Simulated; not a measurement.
Consider the ligand exchange at a B–N bond: `O/C=N/BF` + NH₃ → `NBF` + `N=CO`.

Gas-phase electronic energies from the program, PBE0-D4/def2-TZVP geometries. CCSD(T)/CBS adds triple-zeta CCSD(T) − MP2 to the extrapolated MP2 energy (def2 sets, frozen cores). This one scheme is used for every species. DFT in def2-TZVPP. One conformer a species, not always the lowest.

`O/C=N/BF`:

Cartesian coordinates in Å:
```
O 1.873 1.000 -0.153
C 0.875 0.342 0.443
N -0.148 -0.060 -0.135
B -1.404 -0.644 -0.149
F -1.536 -1.937 -0.456
H 1.647 1.094 -1.090
H 1.092 0.208 1.505
H -2.398 -0.002 0.035
```

NH₃:

```xyz
4

N     0.114   -0.074   -0.247
H    -0.410   -0.834    0.170
H     0.820    0.203    0.424
H    -0.524    0.706   -0.347
```

`NBF`:

Z-matrix (Å, degrees):
```
N
B 1 1.389
H 1 1.006 2 122.9
H 1 1.004 2 122.4 3 -180.0
F 2 1.337 1 119.2 3 0.0
H 2 1.196 1 121.8 3 -180.0
```

`N=CO`:

Cartesian coordinates in Å:
```
N 0.104 0.985 0.308
C 0.085 -0.262 0.142
O -0.437 -0.826 -0.951
H 0.537 1.233 1.192
H 0.468 -1.028 0.820
H -0.757 -0.102 -1.510
```

```tsv
level	ΔE (kJ/mol)
LDA (SPW92)	-38.4
BHLYP-D4	-42.6
ωB97X-V	-43.9
PBE0	-41.2
HF/def2-TZVPP	-48.7
SCS-MP2/def2-TZVPP	-44.5
CCSD(T)/def2-TZVPP	-45.1
MP2/CBS(def2)	-42.1
```

Problem. What does CCSD(T)/CBS give? (Estimate.)

Solution. Computed: -44.2 kJ/mol. The listed levels differ from it by 5.8, 1.6, 0.3, 3.0, -4.5, -0.3, -0.9, 2.1 kJ/mol.

Largest T1 diagnostic among the species: 0.015.

From PBE to PBE0 (25 % exact exchange), in def2-TZVPP and without D4, ΔE moves by −3.6 kJ/mol. In def2-TZVPP, CCSD(T) changes the Hartree–Fock value by +3.6 kJ/mol (the triples alone add +1.2 kJ/mol) and MP2 changes it by +5.7 kJ/mol.

CCSD(T)/CBS has its own doubt, a few kJ/mol and more with outer-core shells, so smaller differences from it don't rank the levels.

Wall times of runs on species here (4 to 8 atoms): PBE0-D4/def2-TZVPP single point (4 runs), 0.45 to 1.9 s each; BHLYP-D4/def2-TZVPP single point (4 runs), 0.45 to 2.3 s each; wB97X-V/def2-TZVPP single point (4 runs), 1.1 to 7 s each; PBE0-D4/def2-TZVP relaxation (4 runs), 2.4 to 30 s each; CCSD(T)/def2-TZVPP single point (4 runs), 1.6 to 75 s each; PBE0-D4/def2-TZVP vibrational analysis (4 runs), 7.5 to 85 s each. They ran on 2 threads of AMD EPYC 7R13 or Arm Neoverse V2 (where recorded). Some hosts were shared, so the times are rough. The program was a development build.
